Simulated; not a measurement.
Task: Species: Fr4+. Configuration: [Xe] 4f14 5d9 6s2 6p3 7p1 (not the ground configuration). Method: Dirac Kohn-Sham, LDA (Slater exchange, Perdew-Wang correlation), spin-unpolarised, spherical densities, finite nucleus; open shells fill j = l - 1/2 first; Fermi nuclear charge, rms radius 5.6951 fm; computed with a radial shooting solver on a logarithmic mesh with Libxc functionals. Some entries of the table are withheld. Estimate them.

| orbital | occ. | eigenvalue (eV) | <1/r> (bohr^-1) | <r^2> (bohr^2) |
|---|---|---|---|---|
| 1s1/2 | 2 | -101078.2 | 111.2 | 0.0003062 |
| 2s1/2 | 2 | -18520.03 | 27.80 | 0.004551 |
| 2p1/2 | 2 | -17844.76 | 27.78 | 0.003167 |
| 2p3/2 | 4 | -14939.04 | 21.36 | 0.004339 |
| 3s1/2 | 2 | -4607.472 | 10.16 | 0.02944 |
| 3p1/2 | 2 | -4297.458 | 10.08 | 0.02656 |
| 3p3/2 | 4 | -3638.232 | 8.394 | 0.03279 |
| 3d3/2 | 4 | -3130.556 | 8.299 | (1) |
| 3d5/2 | 6 | -2993.038 | 7.940 | (2) |
| 4s1/2 | 2 | -1153.727 | 4.345 | 0.1387 |
| 4p1/2 | 2 | -1016.048 | 4.239 | 0.1392 |
| 4p3/2 | 4 | -848.9564 | 3.653 | 0.1686 |
| 4d3/2 | 4 | -624.9941 | 3.468 | 0.1711 |
| 4d5/2 | 6 | -593.8817 | 3.341 | 0.1807 |
| 4f5/2 | 6 | -300.7315 | (3) | (4) |
| 4f7/2 | 8 | -293.0932 | (5) | (6) |
| 5s1/2 | 2 | -272.5502 | 1.885 | 0.6254 |
| 5p1/2 | 2 | -221.5239 | (7) | 0.6918 |
| 5p3/2 | 4 | -184.9518 | (8) | 0.8410 |
| 5d3/2 | 4 | -110.4532 | 1.328 | 1.127 |
| 5d5/2 | 5 | -105.2174 | 1.283 | 1.195 |
| 6s1/2 | 2 | -72.4300 | 0.8063 | 2.985 |
| 6p1/2 | 2 | -57.6455 | 0.7228 | 3.658 |
| 6p3/2 | 1 | -50.9327 | 0.6486 | 4.412 |
| 6d3/2 | 0 | (9) | 0.4996 | 7.341 |
| 6d5/2 | 0 | (10) | 0.4872 | 7.696 |
| 7s1/2 | 0 | -29.4395 | 0.3906 | 12.17 |
| 7p1/2 | 1 | -24.7402 | 0.3512 | 15.08 |
| 7p3/2 | 0 | -22.8964 | 0.3269 | 17.27 |

Result: 
(1) 3d3/2 <r^2> (bohr^2): 0.02478
(2) 3d5/2 <r^2> (bohr^2): 0.02645
(3) 4f5/2 <1/r> (bohr^-1): 3.046
(4) 4f5/2 <r^2> (bohr^2): 0.1835
(5) 4f7/2 <1/r> (bohr^-1): 2.998
(6) 4f7/2 <r^2> (bohr^2): 0.1887
(7) 5p1/2 <1/r> (bohr^-1): 1.773
(8) 5p3/2 <1/r> (bohr^-1): 1.560
(9) 6d3/2 eigenvalue (eV): -32.1962
(10) 6d5/2 eigenvalue (eV): -31.4105

Time and hardware: the run behind this took 0.16 s of wall time on one thread (processor not recorded).
